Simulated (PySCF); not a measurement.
Input for PySCF:
```python
from pyscf import gto, scf, dft
from pyscf.geomopt import geometric_solver
from pyscf.hessian import thermo

mol = gto.Mole()
mol.atom = '''
    O    -1.82970821   -0.04088930   -0.40138693
    B    -0.81216459    0.00421522    0.25796397
    B     0.81216459   -0.00421522   -0.25796397
    O     1.82970821    0.04088930    0.40138693
'''
mol.basis = 'sto-3g'
mol.spin = 2
mol.verbose = 3
mol.build()

def method(m):
    mf = dft.UKS(m)
    mf.xc = 'b3lyp'
    return mf

conv, mol_eq = geometric_solver.kernel(method(mol), maxsteps=100, convergence_set='GAU_TIGHT')
print('optimisation converged:', conv)
print(mol_eq.tostring(format='xyz'))
mf = method(mol_eq)
mf.kernel()
hess = mf.Hessian().kernel()
freq = thermo.harmonic_analysis(mf.mol, hess)
print('frequencies / cm-1', freq['freq_wavenumber'].round(1))
th = thermo.thermo(mf, freq['freq_au'], 298.15, 101325)
thermo.dump_thermo(mf.mol, th)
```

Problem. What total energy at the end of the optimisation does B3LYP/STO-3G, optimisation and frequencies in PySCF give?

Solution. -197.3648 Eh

Problem. What is the computed dipole moment (B3LYP/STO-3G, optimisation and frequencies)?

Solution. 1.55 D. The start is centrosymmetric and would have no dipole, but the optimisation ends in a structure bent at one boron, with unequal B–O bonds.

Problem. Estimate the <S^2> that B3LYP/STO-3G, optimisation and frequencies returns for this input.

Solution. 2.002

Problem. Give the harmonic frequencies (imaginary ones negative) at the level B3LYP/STO-3G, optimisation and frequencies.

Solution. 185, 313, 440, 764, 1373, 2066 cm⁻¹

Problem. What HOMO energy does B3LYP/STO-3G, optimisation and frequencies give?

Solution. -3.37 eV

These values belong to the triplet of OBBO (`mol.spin = 2`), an excited state: the ground state is a closed-shell singlet. The SCF solution isn't shown to be the lowest triplet either.

Problem. Roughly what does it cost on one core?

Solution. about 3 core-minutes (a rough figure).
